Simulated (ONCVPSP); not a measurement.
## plutonium (Pu): ONCV pseudisation with PBE, scalar-relativistic reference atom.

* Element: plutonium (Pu)
* Generator: ONCVPSP 4.0.1
* Type: optimised norm-conserving Vanderbilt (ONCV)
* Functional: PBE
* Relativity: scalar-relativistic
* Frozen core: [Xe] 4f14 5d10
* Valence charge: 16
* Reference configuration: 5f6 6s2 6p6 7s2
* Partial waves: 6s+7s: rc 2.45 bohr, ncon 3, nbas 7, qcut 6.1 1/bohr, 2 projectors; 6p: rc 2.85 bohr, ncon 4, nbas 8, qcut 5.1 1/bohr, 3 projectors, debl 2.9 Ha; d scattering state at 0.33 Ha: rc 3.00 bohr, ncon 4, nbas 8, qcut 5 1/bohr, 2 projectors, debl 2.5 Ha; 5f: rc 1.50 bohr, ncon 3, nbas 8, qcut 13.4 1/bohr, 3 projectors, debl 2 Ha
* Local potential: polynomial inside 1.10 bohr (lpopt 5, dvloc0 0 Ha)
* Core correction: Teter function, fcfact 5, rcfact 1.75

In the d channel the program set the typed energies aside and used 0.050, 2.550 Ha.

Poles of the logarithmic derivatives, all-electron (AE) and pseudo (PS). s: poles at -1.7, 2.7 (AE) and -1.7, 2.7 (PS) Ha. p: poles at -0.7, 2.4 (AE) and -0.7, 2.4 (PS) Ha. d: poles at 0.5, 3.4 (AE) and 0.5, 3.4 (PS) Ha. f: poles at 1.2 (AE) and 1.2 (PS) Ha. Test radii: s 2.48, p 2.90, d 3.04, f 1.52 bohr.

* Cutoffs needed: 56 Ha and 64 Ha (the cutoffs (Ha) at which the residual kinetic energy of the hardest occupied pseudo-wave falls to 1 and 0.1 mHa per electron)
* Ghost test: ghosts flagged at negative energy: s at -261.8 eV; GHOST(+) flagged for p at 40.4 eV, d at 64.3 eV; a true bound ghost makes a file unfit for plane-wave use
* Configuration tests: 1 of 4 tests not solved or not reliable
* rms error of d²Exc/dni dnj: 4.86 mHa without and 3.78 mHa with the model core

The ONCVPSP run behind this took 8 s of wall time on one thread (processor not recorded).
